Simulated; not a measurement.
Problem. Coulomb parameter of the 5f shell of the nobelium ion No+ in the model configuration [Rn] 5f13 6d1 7s1, as a second difference U = [E(n + 1) + E(n - 1) - 2 E(n)] / (1)^2 with all orbitals relaxed. "Bare": the charge of the atom changes with n. "Screened": the 6d shell takes up the change at fixed total charge, which measures U(5f,5f) + U(6d,6d) - 2 U(5f,6d). All-electron calculation, Dirac Kohn-Sham, PBE, spin-unpolarised, spherical densities, finite nucleus; open shells are shared between the two j in proportion to 2j + 1; Fermi nuclear charge, rms radius 5.9 fm (estimated from 0.836 A^(1/3) + 0.57 fm). Program: a radial shooting solver on a logarithmic mesh with Libxc functionals. Estimate both.

Solution. U(bare) = 13.355 eV, U(screened by 6d) = 3.596 eV, against the Slater integral F0(5f,5f) = 23.978 eV with frozen orbitals.

Timing: 5 timed runs behind this took 0.19 to 0.23 s of wall time each (median 0.2 s), on one thread (processor not recorded).
